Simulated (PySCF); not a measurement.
Species: CH₄BIS.
SMILES with atom numbers: `[CH3:1][S:2][BH:3][I:4]` (hydrogens: H5, H6, H7 on C1; H8 on B3)

Method: PBE0-D3(BJ)/def2-SVP geometry optimisation, gas phase, def2 core potentials past Kr in PySCF 2.14.0; density fitting, grid level 1; the optimiser is geomeTRIC in internal coordinates, started from a GFN2-xTB structure with every atom displaced at random (about 0.01 Å).

Geometry at step 0:
```
atom  x, y, z in Å
C1     -1.2231    0.1880    0.5578
S2     -0.1595   -1.2077    0.1631
B3      1.4563   -0.5604    0.0990
I4      2.0280    1.4629    0.4317
H5     -2.2579   -0.1829    0.5873
H6     -0.9682    0.6431    1.5109
H7     -1.1560    0.9599   -0.2293
H8      2.3355   -1.3221   -0.1381
```

**Question.** Give the atomic forces at this geometry.

**Answer.** 
| atom | Fx (eV/Å) | Fy (eV/Å) | Fz (eV/Å) |
| --- | --- | --- | --- |
| C1 | -0.519 | 0.237 | -0.580 |
| S2 | -0.264 | -0.185 | 0.042 |
| B3 | 0.347 | 0.270 | 0.061 |
| I4 | -0.036 | 0.044 | 0.000 |
| H5 | 0.061 | -0.022 | 0.057 |
| H6 | 0.147 | 0.070 | 0.397 |
| H7 | 0.023 | -0.144 | 0.126 |
| H8 | 0.241 | -0.270 | -0.102 |

The largest, 0.81 eV/Å, acts on C1; the rms over all components is 0.236 eV/Å. The forces sum to zero within rounding, as they must for an isolated molecule in no field.

**Question.** Give the force on C1 in Eh/bohr and in nN.

**Answer.** 0.814 eV/Å ÷ 51.422 = 0.01582 Eh/bohr, and 0.814 eV/Å × 1.602 = 1.30 nN.

**Question.** How far is this geometry from the end of the optimisation?

**Answer.** 0.020 eV above it, and 0.025 Å rms away after alignment. The bonds farthest from their final lengths, with half the difference of the two atoms' forces along the bond (positive lengthens):

```tsv
bond	now (Å)	final (Å)	force along bond (eV/Å)
S2–B3	1.742	1.761	+0.37
B3–H8	1.187	1.202	+0.15
C1–S2	1.799	1.813	+0.17
C1–H6	1.086	1.098	+0.47
C1–H7	1.104	1.098	-0.37
C1–H5	1.100	1.098	-0.22
```

The angle farthest from its final value is I4–B3–H8, 116.2° against 118.0°.

Of the 4 listed bonds off by 0.010 Å or more, this force points towards the final length in 4.

What follows is the cost of the whole optimisation. Time: 15 s; peak memory 0.38 GiB. Hardware: one thread of an Arm Neoverse V1, shared host.
